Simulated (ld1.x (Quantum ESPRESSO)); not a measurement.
# PBE PAW dataset for antimony, fully relativistic all-electron reference.

| Item | Value |
| --- | --- |
| Element | Sb (Z = 51) |
| Generator | ld1.x (Quantum ESPRESSO) 7.5 |
| Type | PAW |
| Functional | PBE |
| Relativity | fully relativistic |
| Frozen core | [Kr] |
| Valence charge | 15 |
| Reference configuration | 4d10 5s2 5p1 (charge +2) |
| Partial waves | 5s (bound): rcut 1.50, rcutus 1.65 bohr; 5s channel at -0.75 Ry: rcut 1.50, rcutus 1.65 bohr; 5p (bound): rcut 1.75, rcutus 2.35 bohr; 5p channel at -0.7 Ry: rcut 1.75, rcutus 2.35 bohr; 4d (bound): rcut 1.00, rcutus 1.30 bohr; 4d channel at 0.45 Ry: rcut 1.00, rcutus 1.30 bohr |
| Local potential | all-electron potential smoothed inside 2.00 bohr (lloc = -1) |
| Core correction | Bessel-smoothed model core, default radius (core density twice the valence density) |
| Augmentation charge | PSQ, inside the norm-conserving radii |

Open shells are filled in proportion to 2j + 1 (rel_dist='average').

(1) Is a potential produced?

Results:

(1) No. ld1.x (Quantum ESPRESSO) 7.5 stopped with "new_paw_hamiltonian: negative rho": the spherical valence density built from the smooth waves and the augmentation charge turned negative at some radius.

The calculation behind this lasted 0.19 s of wall time on one thread (processor not recorded).
